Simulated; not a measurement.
Fr76+, configuration [Ne] 3s1.

Calculated with a radial shooting solver on a logarithmic mesh with Libxc functionals: Dirac Kohn-Sham, PBE, spin-unpolarised, spherical densities, finite nucleus; Fermi nuclear charge, rms radius 5.6951 fm.

Energy parts (eV):
| part | energy |
|---|---|
| total | -444905.47 |
| kinetic | 556509.84 |
| electron-nucleus | -1026244.86 |
| Hartree | 29650.21 |
| exchange-correlation | -4820.65 |

Orbitals (lengths in bohr, moments of r in powers of bohr; r(max) is where P^2 peaks; r(90%) holds 90 % of the orbital's charge):
| orbital | occ. | eigenvalue (eV) | r(max) | r(90%) | <r^2> | small-component weight |
|---|---|---|---|---|---|---|
| 1s1/2 | 2 | -108600.2 | 0.008950 | 0.0272 | 0.0003052 | 1.12e-01 |
| 2s1/2 | 2 | -25542.09 | 0.05239 | 0.0953 | 0.004413 | 2.68e-02 |
| 2p1/2 | 2 | -24974.40 | 0.03781 | 0.0828 | 0.003059 | 2.68e-02 |
| 2p3/2 | 4 | -21970.90 | 0.04594 | 0.0947 | 0.004156 | 2.33e-02 |
| 3s1/2 | 1 | -10535.41 | 0.1407 | 0.215 | 0.02479 | 1.08e-02 |
| 3p1/2 | 0 | -10338.24 | 0.1296 | 0.205 | 0.02186 | 1.07e-02 |
| 3p3/2 | 0 | -9505.458 | 0.1436 | 0.223 | 0.02619 | 9.75e-03 |
| 4s1/2 | 0 | -5679.035 | 0.2774 | 0.385 | 0.08399 | 5.75e-03 |

The highest occupied level is 3s1/2 at -10535.4 eV. The density falls to 0.001 e/bohr^3 at r = 0.42 bohr. Summed over all electrons, <r^2> = 0.05697 bohr^2, which gives a Langevin (diamagnetic) susceptibility term of -0.0451 x 10^-6 cm^3/mol.

The run behind this needed 0.04 s of wall time on one thread (processor not recorded).
